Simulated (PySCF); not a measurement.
MP2, SCS-MP2 and SOS-MP2 from spin components

System: H₃B₃Cl₃N₃ (SMILES ClB1NB(Cl)NB(Cl)N1), singlet, at a GFN2-xTB geometry. Level: PySCF with MP2/STO-3G. Sums are taken with unrounded values, so a last digit can differ.

Here is a job for PySCF.
```python
from pyscf import gto, scf, mp

mol = gto.Mole()
mol.atom = '''
    Cl   -1.64657899   -2.57122596   -0.80160105
    B    -0.74801581   -1.16806888   -0.36415518
    N    -1.39762621    0.07263285   -0.12954413
    B    -0.67801320    1.24217779    0.23197843
    Cl   -1.49248487    2.73435911    0.51064538
    N     0.73311727    1.14480397    0.35690215
    B     1.42602901   -0.07410891    0.13217674
    Cl    3.13906386   -0.16313315    0.29095568
    N     0.66450893   -1.21743683   -0.22735802
    H    -2.40215759    0.12483707   -0.22265281
    H     1.26003878    1.96762163    0.61342239
    H     1.14211880   -2.09245870   -0.39076958
'''
mol.basis = 'sto-3g'
mol.verbose = 4
mol.build()

mf = scf.RHF(mol)
mf.kernel()

pt = mp.MP2(mf, frozen=21)
pt.kernel()
print('E(MP2) = %.10f' % pt.e_tot)
```

It gave an SCF energy of -1600.310469 Eh, a same-spin correlation energy of -0.060441 Eh and an opposite-spin one of -0.221078 Eh.

Problem. Work out the MP2, SCS-MP2 (6/5 and 1/3) and SOS-MP2 (1.3 and 0) correlation and total energies.

Solution. MP2: -0.221078 + (-0.060441) = -0.281519 Eh, total -1600.591988 Eh, as the program printed. SCS-MP2: 1.2 × (-0.221078) + (-0.060441)/3 = -0.285441 Eh, total -1600.595910 Eh. SOS-MP2: 1.3 × (-0.221078) = -0.287402 Eh, total -1600.597871 Eh. Opposite spins carry 79 % of the MP2 correlation; same-spin pairs are already kept apart by exchange.
